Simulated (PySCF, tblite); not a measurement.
Isomers of C5H11O2P. Computed with GFN2-xTB (tblite): harmonic, unscaled wavenumbers at the GFN2-xTB geometry, gas phase. This tight-binding method is rough: wavenumbers can miss measured ones by several per cent, in bad cases by 10 to 20. Modes of hydrogen on phosphorus can be 10 to 20 % off. One conformer each.

Electronic energies: PBE0/pcSseg-1 single points on the GFN2-xTB geometries (PySCF, gas phase).

```tsv
SMILES	electronic energy, lowest = 0 (kJ/mol)
CC[P@@](=O)(O)C1CC1	0.0
C=C[P@@](=O)(O)C(C)C	0.4
CO[C@@H]1CCC[P@H]1=O	93.7
C=C[P@@](=O)(CC)CO	106.3
CO[C@@H]1CC[P@@H](=O)C1	75.1
COC[P@@H](=O)C1CC1	189.1
```

Q: How do GFN2-xTB zero-point energies change the relative energies?

A: 
```json
{"SMILES": "CC[P@@](=O)(O)C1CC1", "ZPE (kJ/mol)": "404.9", "of it from modes above 1550 cm⁻¹": "203.5", "electronic (kJ/mol)": "0.0", "with ZPE, lowest = 0 (kJ/mol)": "4.4", "lowest mode (cm⁻¹)": "34", "rings": "1"}
{"SMILES": "C=C[P@@](=O)(O)C(C)C", "ZPE (kJ/mol)": "400.0", "of it from modes above 1550 cm⁻¹": "212.8", "electronic (kJ/mol)": "0.4", "with ZPE, lowest = 0 (kJ/mol)": "0.0", "lowest mode (cm⁻¹)": "52", "rings": "0"}
{"SMILES": "CO[C@@H]1CC[P@@H](=O)C1", "ZPE (kJ/mol)": "406.5", "of it from modes above 1550 cm⁻¹": "191.2", "electronic (kJ/mol)": "75.1", "with ZPE, lowest = 0 (kJ/mol)": "81.2", "lowest mode (cm⁻¹)": "63", "rings": "1"}
{"SMILES": "CO[C@@H]1CCC[P@H]1=O", "ZPE (kJ/mol)": "407.1", "of it from modes above 1550 cm⁻¹": "190.3", "electronic (kJ/mol)": "93.7", "with ZPE, lowest = 0 (kJ/mol)": "100.4", "lowest mode (cm⁻¹)": "56", "rings": "1"}
{"SMILES": "C=C[P@@](=O)(CC)CO", "ZPE (kJ/mol)": "398.8", "of it from modes above 1550 cm⁻¹": "210.5", "electronic (kJ/mol)": "106.3", "with ZPE, lowest = 0 (kJ/mol)": "104.7", "lowest mode (cm⁻¹)": "63", "rings": "0"}
{"SMILES": "COC[P@@H](=O)C1CC1", "ZPE (kJ/mol)": "399.7", "of it from modes above 1550 cm⁻¹": "192.5", "electronic (kJ/mol)": "189.1", "with ZPE, lowest = 0 (kJ/mol)": "188.4", "lowest mode (cm⁻¹)": "46", "rings": "1"}
```

The zero-point energies span 8.3 kJ/mol, from `C=C[P@@](=O)(CC)CO` to `CO[C@@H]1CCC[P@H]1=O`. With it `C=C[P@@](=O)(O)C(C)C` becomes the lowest.

Q: And how do the electronic energies of GFN2-xTB itself compare?

A: `CC[P@@](=O)(O)C1CC1` 0.0; `C=C[P@@](=O)(O)C(C)C` 25.5; `CO[C@@H]1CC[P@@H](=O)C1` 35.4; `CO[C@@H]1CCC[P@H]1=O` 33.1; `C=C[P@@](=O)(CC)CO` 151.0; `COC[P@@H](=O)C1CC1` 142.2 kJ/mol, lowest = 0. Against the energies above, taken from the same isomer `CC[P@@](=O)(O)C1CC1`, the largest difference is 60.6 kJ/mol.

Q: What do entropy and thermal enthalpy add at 298.15 K and 1 bar (rigid rotor, harmonic oscillator, one conformer each)?

A: 
```csv
SMILES,point group,symmetry number,S (J/(mol K)),H − H(0) (kJ/mol),ZPE + H − H(0) − TS (kJ/mol)
CC[P@@](=O)(O)C1CC1,C1,1,417.1,29.57,310.1
C=C[P@@](=O)(O)C(C)C,C1,1,426.4,31.65,304.6
CO[C@@H]1CC[P@@H](=O)C1,C1,1,387.8,25.86,316.8
CO[C@@H]1CCC[P@H]1=O,C1,1,384.6,25.79,318.2
C=C[P@@](=O)(CC)CO,C1,1,428.6,31.35,302.4
COC[P@@H](=O)C1CC1,C1,1,419.2,29.03,303.7
```

Wall times with 19 atoms in the input, where recorded: PBE0/pcSseg-1 NMR shielding in PySCF (6 runs), 31 s to 1.9 min each. They ran on one thread of Arm Neoverse V1 (where recorded). The times give a sense of scale. Some hosts were shared with other jobs, which can slow a run.
